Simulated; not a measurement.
C₄H₁₆CuN₄, SMILES C1[NH2]->[Cu+2]2(<-[NH2]CC[NH2]->2)<-[NH2]C1 (connectivity only; charge and spin as stated), charge +2, multiplicity 2.

The structure is a stationary point at r2SCAN-D4/def2-SVP. The multiplicity is an assumed one; no other spin state was optimised. The isomer is the one that the SMILES or the coordinates give; other isomers of the formula were not compared. One conformer was computed; it need not be the lowest.

Two levels are set side by side: PBE/def2-SVPD and PBE0/def2-SVPD. Energy differences of separate SCF runs at the same geometry; the states with an electron removed or added have multiplicity 1 and 1. Differences are taken from unrounded values.

| quantity | PBE0 | PBE | PBE minus PBE0 |
|---|---|---|---|
| vertical ionisation energy (eV) | 17.10 | 16.25 | -0.85 |
| vertical electron affinity (eV) | 9.20 | 9.21 | 0.01 |
